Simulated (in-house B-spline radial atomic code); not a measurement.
Whole-atom quantities along the 11-electron series, configuration [Ne] 3s1. Breit and QED terms are first order and not part of the total energy; the density at the nucleus is averaged over the nuclear charge. Computed with a radial B-spline atomic code at the basis-set limit: Dirac-Hartree-Fock, average of the configuration, finite nuclei.

For ions that NIST doesn't list, the configuration is carried over from the isoelectronic series.

```tsv
ion	Z	E/Z² (Eh)	Σ<r²> (bohr²)	n(0)/Z³ (bohr⁻³)	Lamb diamagnetic shielding (ppm)	repulsion over attraction	Breit energy (eV)	vacuum polarisation (eV)	Dirac less non-relativistic energy (Eh)
Es88+	99	-2.262	0.040058	9.6531	9635.65	0.020558	946.93	-328.57	-2959.49
Fm89+	100	-2.2718	0.038926	10.144	9824.7	0.020273	981.71	-349.82	-3107.63
Md90+	101	-2.2818	0.037828	10.7	10019.4	0.019991	1017.65	-372.64	-3262.69
No91+	102	-2.292	0.036763	11.294	10219.7	0.019713	1054.76	-397.02	-3424.72
Lr92+	103	-2.3024	0.035731	11.868	10425.2	0.019438	1093.02	-422.81	-3593.55
Rf93+	104	-2.3132	0.034729	12.541	10637.5	0.019165	1132.61	-450.66	-3770.48
Db94+	105	-2.3242	0.033756	13.262	10856.5	0.018895	1173.52	-480.46	-3955.4
Sg95+	106	-2.3355	0.032811	14.034	11082.4	0.018627	1215.8	-512.37	-4148.69
Bh96+	107	-2.3471	0.031894	14.86	11315.7	0.018361	1259.52	-546.55	-4350.74
Hs97+	108	-2.359	0.031002	15.775	11557.3	0.018097	1304.78	-583.35	-4562.26
Mt98+	109	-2.3712	0.030137	16.617	11805.1	0.017838	1351.45	-622.03	-4782.15
Ds99+	110	-2.3837	0.029295	17.563	12062.1	0.01758	1399.8	-663.74	-5012.44
Rg100+	111	-2.3967	0.028475	18.662	12329.7	0.017322	1449.97	-709.03	-5254.09
Cn101+	112	-2.4099	0.027679	19.787	12606.3	0.017067	1501.88	-757.33	-5506.33
Fl103+	114	-2.4377	0.026149	22.309	13191.7	0.016562	1611.49	-865.15	-6046.52
Mc104+	115	-2.4523	0.025415	23.773	13502.8	0.016311	1669.47	-925.69	-6336.23
Lv105+	116	-2.4672	0.0247	25.271	13825.3	0.016062	1729.56	-990.33	-6638.78
Ts106+	117	-2.4827	0.024003	26.939	14162.1	0.015814	1792.07	-1060.39	-6956.16
Og107+	118	-2.4987	0.023324	28.738	14513.5	0.015567	1857.05	-1135.96	-7288.66
```

Question: With what power of Z does the column «Breit energy (eV)» change over this range?

Answer: A fit of the logarithm of its size against log Z from Z = 99 to 118 has slope 3.83.

Cost: 38 timed runs behind this took 0.02 to 0.67 s of wall time each (median 0.15 s), on one thread (processor not recorded).
